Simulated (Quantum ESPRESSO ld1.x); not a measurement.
ld1.x (Quantum ESPRESSO 7.5) input

```
 &input
    zed=101.0,
    iswitch=1,
    rel=2,
    dft='RXC-VWN',
    config='[Hg] 5f7 6p2 7s0 6d0',
    rel_dist='energy',
    lsmall=.true.,
    prefix='ld1',
    max_out_wfc=37,
    file_charge='ld1.rho',
 /
```

Command: `OMP_NUM_THREADS=1 ld1.x < ld1.in > ld1.out`

Output (excerpt):

```
     Program LD1 v.7.5 starts

     --------------------------- All-electron run ----------------------------

     dirac relativistic calculation

     atomic number is101.00
     dft =RXC-VWN   lsd =0 sic =0 latt =0  beta=0.20 tr2=1.0E-14
     Exchange-correlation= RXC-VWN
                           (   3   2   0   0   0   0   0)
     mesh =2153 r(mesh) =  99.57185 a.u. xmin = -8.00 dx = 0.00800
     1 Ry =  13.60569312 eV, c = 137.03599908

     n l j   nl                  e(Ry)          e(Ha)          e(eV)
     Spin orbit split results
     1 0 0.5 1S 1( 2.00)    -10674.1563     -5337.0781   -145229.2944
     2 0 0.5 2S 1( 2.00)     -2082.1850     -1041.0925    -28329.5703
     2 1 0.5 2P 1( 2.00)     -2012.7927     -1006.3963    -27385.4394
     2 1 1.5 2P 1( 4.00)     -1567.2741      -783.6371    -21323.8510
     3 0 0.5 3S 1( 2.00)      -552.8911      -276.4455     -7522.4660
     3 1 0.5 3P 1( 2.00)      -521.7177      -260.8589     -7098.3310
     3 1 1.5 3P 1( 4.00)      -416.3782      -208.1891     -5665.1139
     4 0 0.5 4S 1( 2.00)      -159.7041       -79.8520     -2172.8849
     4 1 0.5 4P 1( 2.00)      -145.3417       -72.6709     -1977.4748
     4 1 1.5 4P 1( 4.00)      -116.5356       -58.2678     -1585.5483
     3 2 1.5 3D 1( 4.00)      -369.6287      -184.8143     -5029.0543
     3 2 2.5 3D 1( 6.00)      -349.4476      -174.7238     -4754.4773
     5 0 0.5 5S 1( 2.00)       -48.8277       -24.4138      -664.3345
     5 1 0.5 5P 1( 2.00)       -42.8475       -21.4238      -582.9702
     5 1 1.5 5P 1( 4.00)       -35.1357       -17.5679      -478.0459
     4 2 1.5 4D 1( 4.00)       -94.4859       -47.2429     -1285.5459
     4 2 2.5 4D 1( 6.00)       -89.3767       -44.6883     -1216.0313
     6 0 0.5 6S 1( 2.00)       -18.4438        -9.2219      -250.9409
     5 2 1.5 5D 1( 4.00)       -26.4513       -13.2256      -359.8881
     5 2 2.5 5D 1( 6.00)       -25.2689       -12.6345      -343.8015
     4 3 2.5 4F 1( 6.00)       -60.1801       -30.0900      -818.7915
     4 3 3.5 4F 1( 8.00)       -58.7431       -29.3716      -799.2412
     5 3 2.5 5F 1( 6.00)       -15.2452        -7.6226      -207.4219
     5 3 3.5 5F 1( 1.00)       -15.0178        -7.5089      -204.3280
     6 1 0.5 6P 1( 2.00)       -16.2956        -8.1478      -221.7124
     6 1 1.5 6P 1( 0.00)       -14.3719        -7.1859      -195.5394
     7 0 0.5 7S 1( 0.00)        -9.6539        -4.8270      -131.3484
     6 2 1.5 6D 1( 0.00)       -11.3884        -5.6942      -154.9471
     6 2 2.5 6D 1( 0.00)       -11.1031        -5.5515      -151.0652
     Averaged results
     1 0     1S 1( 2.00)    -10674.1563     -5337.0781   -145229.2944
     2 0     2S 1( 2.00)     -2082.1850     -1041.0925    -28329.5703
     2 1     2P 1( 6.00)     -1715.7803      -857.8902    -23344.3805
     3 0     3S 1( 2.00)      -552.8911      -276.4455     -7522.4660
     3 1     3P 1( 6.00)      -451.4914      -225.7457     -6142.8530
     4 0     4S 1( 2.00)      -159.7041       -79.8520     -2172.8849
     4 1     4P 1( 6.00)      -126.1377       -63.0688     -1716.1904
     3 2     3D 1(10.00)      -357.5201      -178.7600     -4864.3081
     5 0     5S 1( 2.00)       -48.8277       -24.4138      -664.3345
     5 1     5P 1( 6.00)       -37.7063       -18.8532      -513.0206
     4 2     4D 1(10.00)       -91.4203       -45.7102     -1243.8372
     6 0     6S 1( 2.00)       -18.4438        -9.2219      -250.9409
     5 2     5D 1(10.00)       -25.7419       -12.8709      -350.2361
     4 3     4F 1(14.00)       -59.3590       -29.6795      -807.6199
     5 3     5F 1( 7.00)       -15.1153        -7.5576      -205.6540
     6 1     6P 1( 2.00)       -15.0131        -7.5066      -204.2637
     7 0     7S 1( 0.00)        -9.6539        -4.8270      -131.3484
     6 2     6D 1( 0.00)       -11.2172        -5.6086      -152.6179

     final scf error:  3.4E-15 reached in  35 iterations

     Etot =  -71405.788059 Ry,  -35702.894029 Ha, -971525.239533 eV

     Ekin =   92867.972600 Ry,   46433.986300 Ha, 1263533.136149 eV
     Encl = -188227.814447 Ry,  -94113.907223 Ha,-2560969.880575 eV
     Eh   =   24850.026763 Ry,   12425.013381 Ha,  338101.838230 eV
     Exc  =    -895.972974 Ry,    -447.986487 Ha,  -12190.333337 eV

     normalization and overlap integrals

     s(1S/1S) =  1.000000  <r> =   0.0118  <r2> =    0.0002  r(max) =   0.0068
     s(2S/2S) =  1.000000  <r> =   0.0488  <r2> =    0.0029  r(max) =   0.0418
     s(2P/2P) =  1.000000  <r> =   0.0390  <r2> =    0.0020  r(max) =   0.0299
     s(2P/2P) =  1.000000  <r> =   0.0505  <r2> =    0.0031  r(max) =   0.0392
     s(3S/3S) =  1.000000  <r> =   0.1277  <r2> =    0.0188  r(max) =   0.1192
     s(3P/3P) =  1.000000  <r> =   0.1193  <r2> =    0.0168  r(max) =   0.1100
     s(3P/3P) =  1.000000  <r> =   0.1398  <r2> =    0.0228  r(max) =   0.1291
     s(4S/4S) =  1.000000  <r> =   0.2751  <r2> =    0.0856  r(max) =   0.2631
     s(4P/4P) =  1.000000  <r> =   0.2720  <r2> =    0.0845  r(max) =   0.2589
     s(4P/4P) =  1.000000  <r> =   0.3111  <r2> =    0.1099  r(max) =   0.2967
     s(3D/3D) =  1.000000  <r> =   0.1198  <r2> =    0.0168  r(max) =   0.0992
     s(3D/3D) =  1.000000  <r> =   0.1257  <r2> =    0.0184  r(max) =   0.1040
     s(5S/5S) =  1.000000  <r> =   0.5546  <r2> =    0.3441  r(max) =   0.5320
     s(5P/5P) =  1.000000  <r> =   0.5700  <r2> =    0.3650  r(max) =   0.5449
     s(5P/5P) =  1.000000  <r> =   0.6482  <r2> =    0.4712  r(max) =   0.6193
     s(4D/4D) =  1.000000  <r> =   0.3040  <r2> =    0.1065  r(max) =   0.2828
     s(4D/4D) =  1.000000  <r> =   0.3151  <r2> =    0.1141  r(max) =   0.2920
     s(6S/6S) =  1.000000  <r> =   1.1061  <r2> =    1.3555  r(max) =   1.0670
     s(5D/5D) =  1.000000  <r> =   0.6975  <r2> =    0.5504  r(max) =   0.6498
     s(5D/5D) =  1.000000  <r> =   0.7218  <r2> =    0.5890  r(max) =   0.6709
     s(4F/4F) =  1.000000  <r> =   0.2968  <r2> =    0.1023  r(max) =   0.2429
     s(4F/4F) =  1.000000  <r> =   0.3021  <r2> =    0.1058  r(max) =   0.2488
     s(5F/5F) =  1.000000  <r> =   0.8636  <r2> =    0.8577  r(max) =   0.7564
     s(5F/5F) =  1.000000  <r> =   0.8773  <r2> =    0.8847  r(max) =   0.7686
     s(6P/6P) =  1.000000  <r> =   1.1723  <r2> =    1.5249  r(max) =   1.1195
     s(6P/6P) =  1.000000  <r> =   1.3113  <r2> =    1.9046  r(max) =   1.2622
     s(7S/7S) =  1.000000  <r> =   1.9487  <r2> =    4.1995  r(max) =   1.9599
     s(6D/6D) =  1.000000  <r> =   1.4854  <r2> =    2.4517  r(max) =   1.4232
     s(6D/6D) =  1.000000  <r> =   1.5232  <r2> =    2.5779  r(max) =   1.4694

     ------------------------ End of All-electron run ------------------------
```

Run on one thread of a shared host, so times are rough (Intel(R) Xeon(R) Processor @ 2.60GHz): 0.95 s of CPU time, 0.97 s wall, 35 iterations on 2153 mesh points.
